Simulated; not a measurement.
`[CH3][Sc]([Cl])[O][SiH3]` + `O[SiH3]` → `[SiH3][O][Sc]([Cl])[O][SiH3]` + CH₄  (ligand exchange at the Sc–C bond)

Gas-phase electronic energies from the program, PBE0-D4/def2-TZVP geometries. CBS: MP2 limit from def2 TZ/QZ plus the TZ coupled-cluster correction, frozen cores. This one scheme is used for every species. DFT in def2-TZVPP. B3LYP here is the variant with VWN-RPA as its local correlation; programs differ in this. For Sc outer-core shells are correlated without core-valence functions, which leaves a few kJ/mol of doubt a bond. Scalar relativity is left out up to krypton. One conformer a species, not always the lowest.

`[CH3][Sc]([Cl])[O][SiH3]`:

```xyz
11

C     0.723   -0.351    2.249
Sc    1.089   -0.622    0.134
Cl    2.934   -1.845   -0.544
O    -0.210    0.123   -0.984
Si   -1.351    0.759   -1.969
H    -0.038   -1.060    2.604
H     1.626   -0.528    2.846
H     0.349    0.651    2.489
H    -1.746    2.109   -1.485
H    -2.551   -0.118   -1.984
H    -0.826    0.882   -3.355
```

`O[SiH3]`:

Z-matrix (Å, degrees):
```
Si
O 1 1.648
H 1 1.489 2 111.7
H 1 1.489 2 111.7 3 120.9
H 1 1.481 2 105.9 3 -119.6
H 2 0.957 1 117.9 3 -60.5
```

`[SiH3][O][Sc]([Cl])[O][SiH3]`:

```xyz
12

Si   -2.767   -0.997   -0.621
O    -1.357   -0.221   -0.916
Sc    0.282    0.643   -1.165
Cl    0.768    1.733   -3.145
O     1.517    0.595    0.238
Si    2.552    0.511    1.502
H    -3.472   -1.285   -1.897
H    -3.639   -0.149    0.234
H    -2.504   -2.281    0.083
H     3.309    1.784    1.628
H     3.511   -0.606    1.294
H     1.801    0.272    2.764
```

CH₄:

Z-matrix (Å, degrees):
```
C
H 1 1.090
H 1 1.090 2 109.5
H 1 1.090 2 109.5 3 -120.0
H 1 1.090 2 109.5 3 120.0
```

```csv
level,ΔE (kJ/mol),difference from CCSD(T)/CBS
revPBE-D4,-220.8,5.7
BLYP-D4,-231.8,-5.3
B3LYP-D4,-231.2,-4.7
B2PLYP,-233.1,-6.6
PBE-QIDH,-226.9,-0.4
revPBE,-218.1,8.4
BLYP,-228.8,-2.3
PBE0,-219.4,7.1
BHLYP,-231.6,-5.1
LC-ωPBE,-223.0,3.5
HF/def2-SVP,-253.4,-26.9
CCSD/def2-SVP,-258.5,-32.0
MP2/def2-TZVPP,-232.9,-6.4
SCS-MP2/def2-TZVPP,-234.1,-7.6
HF/def2-QZVPP,-236.4,-9.9
MP2/def2-QZVPP,-231.2,-4.7
CCSD(T)/CBS,-226.5,0
```

Largest T1 diagnostic among the species: 0.014.

At CCSD(T), def2-SVP lies −33.7 kJ/mol from the extrapolated value and def2-TZVPP −3.2 kJ/mol. Leaving LDA and LC-ωPBE aside and taking each functional with its dispersion term where it has one, the values, not all of them listed here, spread over 13.9 kJ/mol, from BHLYP-D4 to HSE06-D4.

CCSD(T)/CBS has its own doubt, a few kJ/mol and more with outer-core shells, so smaller differences from it don't rank the levels.

Wall times of runs on species here (5 to 12 atoms): CCSD(T)/def2-SVP single point (4 runs), 0.2 to 17 s each on 2 threads, plus one NVIDIA H100 GPU for 2 of the runs; BHLYP-D4/def2-TZVPP single point (4 runs), 0.25 to 30 s each on 2 threads, plus one NVIDIA H100 GPU for 2 of the runs; PBE0-D4/def2-TZVPP single point (4 runs), 0.25 to 26 s each on 2 threads, plus one NVIDIA H100 GPU for 2 of the runs; CCSD(T)/def2-QZVPP single point, 4.8 s on 2 threads; LC-wPBE/def2-TZVPP single point (2 runs), 3.2 to 20 s each on one NVIDIA H100 GPU, with 2 threads; PBE0-D4/def2-TZVP vibrational analysis (4 runs), 1.7 s to 4.3 min each on 2 threads, plus one NVIDIA H100 GPU for 2 of the runs. The processor was AMD EPYC 7R13 (where recorded). Some hosts and some GPUs were shared, so the times are rough. The program was a development build.
